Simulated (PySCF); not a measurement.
A species of formula C8H11PS has this rotational fingerprint, computed with PBE0/pcSseg-1 in PySCF (dipole) on a GFN2-xTB geometry, gas phase:

```
Rotational constants : A = 920.6, B = 843.9, C = 659.8 MHz
Dipole components    : |μa| = 3.18 D, |μb| = 3.83 D, |μc| = 0.06 D
Inertial defect      : -381.87 u·Å²
κ                    : 0.41
```

Task: Which candidate fits, each taken in the one conformer that was computed?
A. `[CH2:1]=[CH:2][C:3]1=[C:4]([CH3:5])[P@:6]([CH3:7])(=[S:8])[CH:9]=[CH:10]1` with C1–C2–C3–C4 -175°
B. `[CH2:1]=[CH:2][CH2:3][P@:4]1(=[S:5])[C:6]([CH3:7])=[C:8]1[CH:9]=[CH2:10]` with C1–C2–C3–P4 -101°, C2–C3–P4–S5 174°, C6–C8–C9–C10 171°
C. `[CH3:1][P@H:2](=[S:3])[CH2:4][c:5]1[cH:6][cH:7][cH:8][cH:9][cH:10]1` with C1–P2–C4–C5 -58°, P2–C4–C5–C6 -76°
D. `[CH2:1]=[CH:2][C:3]1=[CH:4][P@@:5]([CH3:6])(=[S:7])[CH:8]=[C:9]1[CH3:10]` with C1–C2–C3–C4 -144°
E. `[CH3:1][P:2]([c:3]1[cH:4][cH:5][cH:6][s:7]1)[CH:8]1[CH2:9][CH2:10]1` with C1–P2–C3–C4 -145°, C1–P2–C8–C9 -91°

Result: B. It is C=CC[P@]1(=S)C(C)=C1C=C, an asymmetric top, point group C1. The candidates at the same level (rigid rotor, commonest isotopes):

| SMILES | A (MHz) | B (MHz) | C (MHz) | μa (D) | μb (D) | μc (D) | Δ (u·Å²) | point group | rotor |
| --- | --- | --- | --- | --- | --- | --- | --- | --- | --- |
| C[P@H](=S)Cc1ccccc1 | 2652 | 483.3 | 456.9 | 4.79 | 1.19 | 0.77 | -130.04 | C1 | near-prolate asymmetric top |
| C=CC1=C[P@@](C)(=S)C=C1C | 1791 | 610.3 | 577.9 | 3.92 | 1.75 | 2.95 | -235.77 | C1 | near-prolate asymmetric top |
| C=CC[P@]1(=S)C(C)=C1C=C | 920.6 | 843.9 | 659.8 | 3.18 | 3.83 | 0.06 | -381.87 | C1 | asymmetric top |
| CP(c1cccs1)C1CC1 | 1993 | 666.4 | 528.2 | 0.44 | 0.58 | 1.26 | -55.12 | C1 | asymmetric top |
| C=CC1=C(C)[P@](C)(=S)C=C1 | 1776 | 657.1 | 603.5 | 3.56 | 0.29 | 3.15 | -216.19 | C1 | near-prolate asymmetric top |

`C=CC1=C(C)[P@](C)(=S)C=C1` has A 93 % too high; `C[P@H](=S)Cc1ccccc1` has A 188 % too high; `CP(c1cccs1)C1CC1` has A 116 % too high; `C=CC1=C[P@@](C)(=S)C=C1C` has A 95 % too high. No structure here is proved a minimum.

Time and hardware: 5 timed runs behind this (PBE0/pcSseg-1 NMR shielding; inputs of 21 atoms) took 50 to 78 s of wall time each (median 56 s), on one thread of Arm Neoverse V1 or Arm Neoverse V2 (where recorded). Some hosts were shared with other jobs, which can slow a run.
